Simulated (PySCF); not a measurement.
# Dipole response of At (astatine, neutral)

[Xe] 4f14 5d10 6s2 6p4 7s1, high-spin 4P determinant (an excited configuration). All numbers are calculated (PySCF 2.14, scalar relativity through the core potential, in aug-cc-pVQZ-PP with one added diffuse shell each of s, p, d, f, g type with ECP60MDF (8s8p6d4f3g, 117 functions)). Coupled (time-dependent) response in atomic units; α is the mean over directions.

```
method  mean α (bohr³)         α xx, yy, zz  C₆ (like pair)   S(−4)
   UHF           604.8  673.2, 467.9, 673.2           13170  296300
   PBE           416.9  463.5, 323.8, 463.5            7806  139500
```

S(−4) is the Cauchy moment in α(ω) = α(0) + S(−4) ω² + …

Spin-orbit coupling is absent.

α(iu) at UHF:

```csv
u (hartree),α(iu) (bohr³)
0,604.8
0.0500,280.1
0.100,119.0
0.200,47.67
0.300,29.83
0.500,16.88
0.750,10.33
1.00,7.099
1.50,4.092
2.00,2.745
3.00,1.533
5.00,0.6880
```

A single London oscillator, α(iu) = α/(1 + u²/ω²), gives C₆ = (3/4) ω α². Matching the computed C₆ needs ω = 4 × 13170 / (3 × 604.8²) = 0.0480 hartree.

The components differ because the open shell of this determinant is not spherical; for a pure term their mean is the scalar polarisability.

Energies and moments cover only the electrons outside the core potential. Spin-orbit coupling is strong in this species (close to jj coupling), so the high-spin LS determinant is a model state, not a physical level. The outer electron is Rydberg-like, and this basis confines it to a smaller radius and binds it less than a complete one would.
